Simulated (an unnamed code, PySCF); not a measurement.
C4H5F. Atoms are numbered in the order given.

```xyz
10

F     -1.5142     0.6658     0.4302
C     -0.5182     0.1847    -0.3753
C      0.8537     0.7781    -0.2002
C      1.4098    -0.4138     0.0650
C      0.1031    -1.1715     0.0544
H     -0.8910     0.1923    -1.4153
H      1.2401     1.7932    -0.3173
H      2.4434    -0.7439     0.2018
H      0.0026    -2.0138    -0.6504
H     -0.2576    -1.4846     1.0464
```

The structure is a stationary point at PBE0-D3(BJ)/def2-SVP. The structure was generated by enumeration; whether it is a known compound was not checked.

Vertical ionisation energy (IE) and electron affinity (EA) in eV. Rows of orbital energies are one-electron estimates. Where ΔSCF, EOM or ADC give a negative EA the extra electron is unbound and the value depends on the basis.

| level | IE | EA |
|---|---|---|
| −ε(HOMO), −ε(LUMO), CAM-B3LYP/def2-TZVP (PySCF) | 9.05 | -0.97 |
| −ε(HOMO), −ε(LUMO), PBE/def2-TZVP (PySCF) | 6.57 | 1.23 |
| ΔSCF, CAM-B3LYP/def2-SVPD (unnamed code), final states of multiplicity 2 and 2 | 10.12 | -1.69 |
| ΔSCF, PBE/def2-SVPD (unnamed code), final states of multiplicity 2 and 2 | … | … |

### Question
What belongs in the gaps? (Estimate from the structure and the level; the computed values follow.)

### Answer

- ΔSCF, PBE/def2-SVPD (unnamed code), final states of multiplicity 2 and 2, IE: 9.96
- ΔSCF, PBE/def2-SVPD (unnamed code), final states of multiplicity 2 and 2, EA: -1.53

### Question
What vertical singlet–triplet gap does ΔSCF give with CAM-B3LYP/def2-SVPD (unnamed code) and with PBE/def2-SVPD (unnamed code)? (An estimate is asked for; the answer gives what the named calculation found.)

### Answer
4.23 and 4.30 eV (triplet above singlet where positive).
